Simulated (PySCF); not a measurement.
Geometries of 3 isomers of CH8GeOSi, from PBE0-D3(BJ)/def2-SVP geometry optimisation, gas phase in PySCF 2.14.0. One conformer each, no zero-point energy, no frequencies.

Question: Which isomer lies lowest at this level?
A.
```xyz
12
angstrom
C      1.870    0.451   -0.075
Ge     0.681   -1.084   -0.141
O     -0.950   -0.510   -0.583
Si    -2.101    0.461    0.098
H      1.865    0.963   -1.048
H      2.899    0.134    0.151
H      1.544    1.160    0.699
H      1.070   -2.074   -1.251
H      0.576   -1.799    1.223
H     -3.257    0.557   -0.839
H     -1.570    1.840    0.350
H     -2.575   -0.095    1.406
```
B.
```xyz
12
angstrom
C      2.265    0.390    0.256
O      0.874    0.551    0.219
Si    -0.185   -0.675   -0.180
Ge    -2.364    0.260   -0.095
H      2.675    0.102   -0.730
H      2.574   -0.376    0.991
H      2.724    1.346    0.549
H      0.115   -1.202   -1.553
H     -0.049   -1.822    0.777
H     -3.407   -0.804   -0.492
H     -2.484    1.442   -1.073
H     -2.698    0.758    1.323
```
C.
```xyz
12
angstrom
O      1.662    0.839    1.002
Si     1.215   -0.705    0.546
C     -0.222   -0.667   -0.657
Ge    -1.534    0.730   -0.238
H      2.007    1.419    0.317
H      2.373   -1.438   -0.062
H      0.807   -1.380    1.808
H     -0.731   -1.646   -0.642
H      0.132   -0.506   -1.689
H     -2.827    0.499   -1.046
H     -0.966    2.112   -0.612
H     -1.875    0.714    1.263
```

Answer: A. That is `[CH3][GeH2][O][SiH3]`, 7.5 kcal/mol below the next.

```json
{"SMILES": "[CH3][GeH2][O][SiH3]", "atoms numbered as above": "[CH3:1][GeH2:2][O:3][SiH3:4]", "E (Eh)": "-2483.73384", "relative (kcal/mol)": "0.0", "relative (kJ/mol)": "0.0", "dipole (D)": "1.75"}
{"SMILES": "O[SiH2][CH2][GeH3]", "atoms numbered as above": "[OH:1][SiH2:2][CH2:3][GeH3:4]", "E (Eh)": "-2483.72181", "relative (kcal/mol)": "7.5", "relative (kJ/mol)": "31.6", "dipole (D)": "1.81"}
{"SMILES": "CO[SiH2][GeH3]", "atoms numbered as above": "[CH3:1][O:2][SiH2:3][GeH3:4]", "E (Eh)": "-2483.69894", "relative (kcal/mol)": "21.9", "relative (kJ/mol)": "91.6", "dipole (D)": "1.20"}
```

Timing: 3 timed runs behind this (PBE0-D3(BJ)/def2-SVP geometry optimisation; inputs of 12 atoms) took 1.8 to 2.9 min of wall time each, on one thread of various AMD EPYC, Arm Neoverse and Intel Xeon processors. The hosts were shared with other jobs, which can slow a run.
